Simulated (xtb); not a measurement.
xtb input (GFN2-xTB):

```bash
xtb mol.xyz --gfn 2 --sp --chrg 1 --uhf 0
```
mol.xyz:
```
3

In     0.03171659     0.00673677     0.01266736
H     -0.49704265    -1.67086301    -0.21062757
H     -1.05707047     1.34076124    -0.41007300
```

Output:

```
           -------------------------------------------------
          |                Calculation Setup                |
           -------------------------------------------------

           -------------------------------------------------
          |                 G F N 2 - x T B                 |
           -------------------------------------------------

        Reference                      10.1021/acs.jctc.8b01176
      * Hamiltonian:
        H0-scaling (s, p, d)           1.850000    2.230000    2.230000
        zeta-weighting                 0.500000
      * Dispersion:
        s8                             2.700000
        a1                             0.520000
        a2                             5.000000
        s9                             5.000000
      * Repulsion:
        kExp                           1.500000    1.000000
        rExp                           1.000000
      * Coulomb:
        alpha                          2.000000
        third order                    shell-resolved
        anisotropic                    true
        a3                             3.000000
        a5                             4.000000
        cn-shift                       1.200000
        cn-exp                         4.000000
        max-rad                        5.000000

          ...................................................
          :                      SETUP                      :
          :.................................................:
          :  # basis functions                  12          :
          :  # atomic orbitals                  11          :
          :  # shells                            5          :
          :  # electrons                         4          :
          :  max. iterations                   250          :
          :  Hamiltonian                  GFN2-xTB          :
          :  restarted?                      false          :
          :  GBSA solvation                  false          :
          :  PC potential                    false          :
          :  electronic temp.          300.0000000     K    :
          :  accuracy                    1.0000000          :
          :  -> integral cutoff          0.2500000E+02      :
          :  -> integral neglect         0.1000000E-07      :
          :  -> SCF convergence          0.1000000E-05 Eh   :
          :  -> wf. convergence          0.1000000E-03 e    :
          :  Broyden damping             0.4000000          :
          :  net charge                          1          :
          :  unpaired electrons                  0          :
          ...................................................

 iter      E             dE          RMSdq      gap      omega  full diag
   1     -1.7058229 -0.170582E+01  0.261E+01    2.12       0.0  T
   2     -1.7116044 -0.578156E-02  0.157E+01    2.05       1.0  T
   3     -1.7122781 -0.673619E-03  0.137E+00    1.87       1.0  T
   4     -1.7124593 -0.181198E-03  0.180E-01    1.90       1.0  T
   5     -1.7124617 -0.249649E-05  0.514E-02    1.90       1.1  T
   6     -1.7124620 -0.232432E-06  0.859E-03    1.90       6.7  T
   7     -1.7124620 -0.274455E-07  0.105E-03    1.90      54.8  T
   8     -1.7124620 -0.213648E-09  0.203E-04    1.90     284.6  T
   9     -1.7124620 -0.180678E-11  0.119E-05    1.90    4849.3  T

   *** convergence criteria satisfied after 9 iterations ***

         #    Occupation            Energy/Eh            Energy/eV
      -------------------------------------------------------------
         1        2.0000           -0.8164876             -22.2178
         2        2.0000           -0.6528734             -17.7656 (HOMO)
         3                         -0.5829307             -15.8624 (LUMO)
         4                         -0.4177891             -11.3686
         5                         -0.3635610              -9.8930
         6                         -0.3630629              -9.8794
         7                         -0.3057898              -8.3210
       ...                                ...                  ...
        11                          0.4281769              11.6513
      -------------------------------------------------------------
                  HL-Gap            0.0699426 Eh            1.9032 eV
             Fermi-level           -0.6179020 Eh          -16.8140 eV

 SCC (total)                   0 d,  0 h,  0 min,  0.003 sec
 SCC setup                      ...        0 min,  0.000 sec (  7.200%)
 Dispersion                     ...        0 min,  0.000 sec (  3.756%)
 classical contributions        ...        0 min,  0.000 sec (  1.330%)
 integral evaluation            ...        0 min,  0.000 sec ( 12.934%)
 iterations                     ...        0 min,  0.002 sec ( 60.327%)
 molecular gradient             ...        0 min,  0.000 sec (  7.805%)
 printout                       ...        0 min,  0.000 sec (  6.185%)

         :::::::::::::::::::::::::::::::::::::::::::::::::::::
         ::                     SUMMARY                     ::
         :::::::::::::::::::::::::::::::::::::::::::::::::::::
         :: total energy              -1.708347746071 Eh    ::
         :: gradient norm              0.018507476067 Eh/a0 ::
         :: HOMO-LUMO gap              1.903236036574 eV    ::
         ::.................................................::
         :: SCC energy                -1.712462010179 Eh    ::
         :: -> isotropic ES            0.127666312360 Eh    ::
         :: -> anisotropic ES         -0.005802186770 Eh    ::
         :: -> anisotropic XC          0.003802140305 Eh    ::
         :: -> dispersion             -0.000330949163 Eh    ::
         :: repulsion energy           0.004114264107 Eh    ::
         :: add. restraining           0.000000000000 Eh    ::
         :: total charge               1.000000000000 e     ::
         :::::::::::::::::::::::::::::::::::::::::::::::::::::

           -------------------------------------------------
          |                Property Printout                |
           -------------------------------------------------

    * Orbital Energies and Occupations

         #    Occupation            Energy/Eh            Energy/eV
      -------------------------------------------------------------
         1        2.0000           -0.8164876             -22.2178
         2        2.0000           -0.6528734             -17.7656 (HOMO)
         3                         -0.5829307             -15.8624 (LUMO)
         4                         -0.4177891             -11.3686
         5                         -0.3635610              -9.8930
         6                         -0.3630629              -9.8794
         7                         -0.3057898              -8.3210
         8                         -0.2986054              -8.1255
         9                         -0.2933198              -7.9816
        10                          0.0786895               2.1413
        11                          0.4281769              11.6513
      -------------------------------------------------------------
                  HL-Gap            0.0699426 Eh            1.9032 eV
             Fermi-level           -0.6179020 Eh          -16.8140 eV

     #   Z          covCN         q      C6AA      α(0)
     1  49 In       1.773     0.687   342.822    41.277
     2   1 H        0.887     0.157     1.353     1.821
     3   1 H        0.887     0.157     1.353     1.821

 Mol. C6AA /au·bohr⁶  :        431.216573
 Mol. C8AA /au·bohr⁸  :      54268.983931
 Mol. α(0) /au        :         44.918435

Wiberg/Mayer (AO) data.
largest (>0.10) Wiberg bond orders for each atom

 ---------------------------------------------------------------------------
     #   Z sym  total        # sym  WBO       # sym  WBO       # sym  WBO
Note: The following floating-point exceptions are signalling: IEEE_DENORMAL
normal termination of xtb
 ---------------------------------------------------------------------------
     1  49 In   1.156 --     2 H    0.578     3 H    0.578
     2   1 H    0.976 --     1 In   0.578     3 H    0.398
     3   1 H    0.976 --     1 In   0.578     2 H    0.398
 ---------------------------------------------------------------------------

Topologies differ in total number of bonds
Writing topology from bond orders to xtbtopo.mol

molecular dipole:
                 x           y           z       tot (Debye)
 q only:       -0.418      -0.089      -0.167
   full:        0.001       0.000       0.000       0.003
molecular quadrupole (traceless):
                xx          xy          yy          xz          yz          zz
 q only:       -0.577      -0.491       2.123       0.453      -0.166      -1.546
  q+dip:       -0.405      -0.485       2.362       0.728      -0.157      -1.957
   full:        0.426       0.241      -0.812       0.021       0.087       0.386

           -------------------------------------------------
          | TOTAL ENERGY               -1.708347746071 Eh   |
          | GRADIENT NORM               0.018507476067 Eh/α |
          | HOMO-LUMO GAP               1.903236036574 eV   |
           -------------------------------------------------

------------------------------------------------------------------------
------------------------------------------------------------------------
 total:
 SCF:
```

This state (charge 1, singlet) is run at the relaxed geometry of the species with charge 0 and multiplicity 2.
